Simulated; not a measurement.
# Energy profile

The step: CH₈AlNSi ([CH3][Al]([NH2])[SiH3]) → CH₄AlN ([CH3][Al][NH]) + SiH₄; bonds formed: Si2–H4; bonds broken: Al1–Si2, N3–H4 (atoms numbered as in the saddle structure below).

```
12
angstrom
Al -0.8632 0.2981 -0.4223
Si 1.2870 -1.3356 0.2513
N -1.5326 -0.9165 -1.3637
H -0.1157 -1.3303 -0.6680
C -0.4646 1.9470 0.5223
H 1.5987 -2.7810 0.1137
H 2.4120 -0.5327 -0.3013
H 1.1520 -1.0112 1.7000
H -2.3051 -1.1727 -1.9569
H -1.1638 2.7299 0.2144
H 0.5502 2.2924 0.3073
H -0.5550 1.8125 1.6030
```

Electronic energies by CCSD(T) at an estimated basis limit (MP2 extrapolated from triple and quadruple zeta, plus CCSD(T) − MP2 in triple zeta), on PBE0-D4/def2-TZVP structures; CH8AlNSi, singlet; no counterpoise correction. Program: an electronic-structure code. Basis: def2-TZVPP and def2-QZVPP. Cores are frozen in the correlated methods. Extrapolation: Hartree–Fock as exp(−7.88 √X), correlation as X^−2.97.

Question: Give the profile in kcal/mol, counted from the start structure. (To be estimated.)

Answer: Computed:
| point | kcal/mol |
| --- | --- |
| start structure | 0.00 |
| saddle | 75.46 |
| end structure | 61.75 |
| separated: CH4AlN (linked as [CH3][Al][NH]; Al1, N3, C5, H9, H10, H11, H12; singlet) + SiH4 (Si2, H4, H6, H7, H8; singlet) | 63.49 |

T1 diagnostic: at most 0.021.

For scale, one of the runs: CCSD(T)/def2-TZVPP, 258 basis functions, launched by `dft run in.yaml --threads 4 --pin off --events-out ev --progress --plain --max-ram 9574MiB`. Time: 2.2 min of wall clock on 4 CPU threads of an Intel Xeon; the host was shared. Peak host memory: 5.5 GiB.
